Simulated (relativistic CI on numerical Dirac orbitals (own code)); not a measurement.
## Bk⁴⁵⁺: computed level list

Calculated at this level of theory: Dirac-Coulomb-Breit CI, separate exchange-only KLI orbitals for each configuration, model QED (radiative potential, 1s self-energy scaled to tabulated hydrogen-like ionisation energies), unscaled Slater integrals (own radial code, finite nucleus).

CI space (outside the closed core [Ar] 3d10): 4s²4p⁶4d¹⁰4f⁶, 4s²4p⁶4d⁹4f⁷, 4s²4p⁶4d¹⁰4f⁵5s, 4s²4p⁵4d¹⁰4f⁷, 4s²4p⁶4d¹⁰4f⁵5p, 4s²4p⁶4d¹⁰4f⁴5s², 4s²4p⁶4d¹⁰4f⁴5s5p, 4p⁶4d¹⁰4f⁸, 4s²4p⁶4d¹⁰4f⁵6p. Levels of other configurations are missing.

The lowest level is 4s²4p⁶4d¹⁰4f⁶ ³P0, with 42 % of that term; Hund's rules for 4s²4p⁶4d¹⁰4f⁶ give ⁷F with J = 0, of which the calculation keeps J, while another term leads.

| No. | Configuration | Term | J | E (cm⁻¹) | % | jj configuration (%) |
| --- | --- | --- | --- | --- | --- | --- |
| 1 | 4s²4p⁶4d¹⁰4f⁶ | ³P | 0 | 0 | 42 | 4f5/2^6 (96) |
| 2 | 4s²4p⁶4d¹⁰4f⁶ | ⁵D | 1 | 112356 | 53 | 4f5/2^5 4f7/2 (96) |
| 3 | 4s²4p⁶4d¹⁰4f⁶ | ⁷F | 2 | 169744 | 34 | 4f5/2^5 4f7/2 (73) |
| 4 | 4s²4p⁶4d¹⁰4f⁶ | ³H | 6 | 179894 | 20 | 4f5/2^5 4f7/2 (95) |
| 5 | 4s²4p⁶4d¹⁰4f⁶ | ⁷F | 3 | 196636 | 25 | 4f5/2^5 4f7/2 (76) |
| 6 | 4s²4p⁶4d¹⁰4f⁶ | ⁷F | 4 | 214832 | 19 | 4f5/2^5 4f7/2 (74) |
| 7 | 4s²4p⁶4d¹⁰4f⁶ | ⁵G | 5 | 219696 | 18 | 4f5/2^5 4f7/2 (76) |
| 8 | 4s²4p⁶4d¹⁰4f⁶ | ⁷F | 0 | 249819 | 58 | 4f5/2^4 4f7/2^2 (91) |
| 9 | 4s²4p⁶4d¹⁰4f⁶ | ⁷F | 2 | 270524 | 21 | 4f5/2^4 4f7/2^2 (75) |
| 10 | 4s²4p⁶4d¹⁰4f⁶ | ⁵G | 6 | 285006 | 26 | 4f5/2^4 4f7/2^2 (92) |
| 11 | 4s²4p⁶4d¹⁰4f⁶ | ⁷F | 3 | 291778 | 36 | 4f5/2^4 4f7/2^2 (64) |
| 12 | 4s²4p⁶4d¹⁰4f⁶ | ⁷F | 1 | 303070 | 34 | 4f5/2^4 4f7/2^2 (80) |
| 13 | 4s²4p⁶4d¹⁰4f⁶ | ⁷F | 4 | 309570 | 35 | 4f5/2^4 4f7/2^2 (62) |
| 14 | 4s²4p⁶4d¹⁰4f⁶ | ⁵L | 7 | 312484 | 31 | 4f5/2^4 4f7/2^2 (97) |
| 15 | 4s²4p⁶4d¹⁰4f⁶ | ⁷F | 5 | 315860 | 30 | 4f5/2^4 4f7/2^2 (67) |
| 16 | 4s²4p⁶4d¹⁰4f⁶ | ³M | 10 | 331567 | 34 | 4f5/2^4 4f7/2^2 (97) |
| 17 | 4s²4p⁶4d¹⁰4f⁶ | ³H | 5 | 332097 | 20 | 4f5/2^4 4f7/2^2 (93) |
| 18 | 4s²4p⁶4d¹⁰4f⁶ | ⁵D | 2 | 332143 | 30 | 4f5/2^4 4f7/2^2 (88) |
| 19 | 4s²4p⁶4d¹⁰4f⁶ | ³K | 8 | 338510 | 23 | 4f5/2^4 4f7/2^2 (93) |
| 20 | 4s²4p⁶4d¹⁰4f⁶ | ³F | 3 | 344691 | 21 | 4f5/2^4 4f7/2^2 (88) |
| 21 | 4s²4p⁶4d¹⁰4f⁶ | ⁵H | 4 | 346587 | 23 | 4f5/2^4 4f7/2^2 (87) |
| 22 | 4s²4p⁶4d¹⁰4f⁶ | ⁵G | 2 | 352121 | 29 | 4f5/2^4 4f7/2^2 (88) |
| 23 | 4s²4p⁶4d¹⁰4f⁶ | ³H | 6 | 356523 | 16 | 4f5/2^4 4f7/2^2 (82) |
| 24 | 4s²4p⁶4d¹⁰4f⁶ | ³M | 9 | 356630 | 28 | 4f5/2^4 4f7/2^2 (89) |
| 25 | 4s²4p⁶4d¹⁰4f⁶ | ³G | 4 | 362523 | 23 | 4f5/2^4 4f7/2^2 (94) |
| 26 | 4s²4p⁶4d¹⁰4f⁶ | ⁵G | 3 | 367466 | 20 | 4f5/2^4 4f7/2^2 (87) |
| 27 | 4s²4p⁶4d¹⁰4f⁶ | ³H | 5 | 367799 | 25 | 4f5/2^4 4f7/2^2 (93) |
| 28 | 4s²4p⁶4d¹⁰4f⁶ | ³I | 6 | 371879 | 24 | 4f5/2^4 4f7/2^2 (91) |
| 29 | 4s²4p⁶4d¹⁰4f⁶ | ³K | 7 | 375959 | 25 | 4f5/2^4 4f7/2^2 (87) |
| 30 | 4s²4p⁶4d¹⁰4f⁶ | ⁵I | 6 | 379718 | 20 | 4f5/2^4 4f7/2^2 (93) |

Energies count from the lowest computed level. Filled j subshells are mostly left out of the jj labels.

The mean weight of the leading LS term, summed over parents, in these 30 levels is 28 %, and that of the leading jj configuration (from the same eigenvectors) 85 %, so jj coupling describes them better and the LS labels are nominal.

At this charge energies of transitions that change n are usually good to better than 1 %, and those within a shell (Δn = 0) to a few per cent.

LS names give the leading component of a level, which can be under half, so a name can repeat, a term be missing and a line seem to break the LS rules.

Run time: the calculation behind this took 25 s of wall time on one thread (processor not recorded).
